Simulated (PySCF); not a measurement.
Unrelated species, one level of theory. Theory: PySCF 2.14.0, density-fitted response routines, TDDFT CAM-B3LYP/def2-SVPD, vertical, gas phase, core orbitals frozen in the response. Geometries: PBE0-D3(BJ)/def2-SVP; one conformer of each isolated species. Triplets are in the Tamm–Dancoff approximation. Atoms past krypton carry core potentials; spin–orbit coupling is left out.

Problem. Rank by computed HOMO–LUMO gap, highest first.
A. `N#[C][GeH2][PH2]`
B. `[I][Cd][I]`
C. `C/N=C/[Si@H]1CC[SiH2]O1`
D. `FC(F)C1([C@H]2CN2)CC1`
E. `C[CH2][In]([CH2]C)[N](C)C`
F. `FP(F)[P]([GeH3])[GeH3]`
G. `C=CC[N]([SiH3])[GeH3]`
H. `[H][Pd]([H])(<-[S](C)C)<-[S](C)C`

Solution. D (10.23 eV), A (9.56 eV), G (9.01 eV), C (8.78 eV), F (8.39 eV), H (7.74 eV), B (7.36 eV), E (7.03 eV).

```json
{"SMILES": "FC(F)C1([C@H]2CN2)CC1", "gap (eV)": "10.23", "S1 (eV)": "6.88", "f (S1)": "0.005", "LUMO (eV)": "1.37", "α (au)": "74.9", "S1 mainly": "H→L (65%)"}
{"SMILES": "N#[C][GeH2][PH2]", "gap (eV)": "9.56", "S1 (eV)": "6.59", "f (S1)": "0.224", "LUMO (eV)": "0.08", "α (au)": "73.4", "S1 mainly": "H→L (79%)"}
{"SMILES": "C=CC[N]([SiH3])[GeH3]", "gap (eV)": "9.01", "S1 (eV)": "5.81", "f (S1)": "0.012", "LUMO (eV)": "0.85", "α (au)": "102.7", "S1 mainly": "H→L (90%)"}
{"SMILES": "C/N=C/[Si@H]1CC[SiH2]O1", "gap (eV)": "8.78", "S1 (eV)": "4.39", "f (S1)": "0.003", "LUMO (eV)": "0.23", "α (au)": "108.3", "S1 mainly": "H→L (95%)"}
{"SMILES": "FP(F)[P]([GeH3])[GeH3]", "gap (eV)": "8.39", "S1 (eV)": "4.92", "f (S1)": "0.010", "LUMO (eV)": "-0.08", "α (au)": "119.1", "S1 mainly": "H→L (89%)"}
{"SMILES": "[H][Pd]([H])(<-[S](C)C)<-[S](C)C", "gap (eV)": "7.74", "S1 (eV)": "4.21", "f (S1)": "0.019", "LUMO (eV)": "0.73", "α (au)": "134.1", "S1 mainly": "H→L (32%)"}
{"SMILES": "[I][Cd][I]", "gap (eV)": "7.36", "S1 (eV)": "4.26", "f (S1)": "0.000", "LUMO (eV)": "-1.57", "α (au)": "106.6", "S1 mainly": "H-1/H→L (98%)"}
{"SMILES": "C[CH2][In]([CH2]C)[N](C)C", "gap (eV)": "7.03", "S1 (eV)": "4.42", "f (S1)": "0.115", "LUMO (eV)": "0.12", "α (au)": "124.1", "S1 mainly": "H→L (96%)"}
```

H and L stand for HOMO and LUMO. A slash joins orbitals within 0.01 eV of each other, whose weights are summed (≥ marks a lower bound).

Run times: 8 timed runs behind this (TDDFT CAM-B3LYP/def2-SVPD; inputs of 3 to 24 atoms) needed 24 s to 9.3 min of wall time each (median 3.8 min), on one thread of Arm Neoverse N1 or Arm Neoverse V2 (where recorded). Some hosts were shared, so the times are rough.
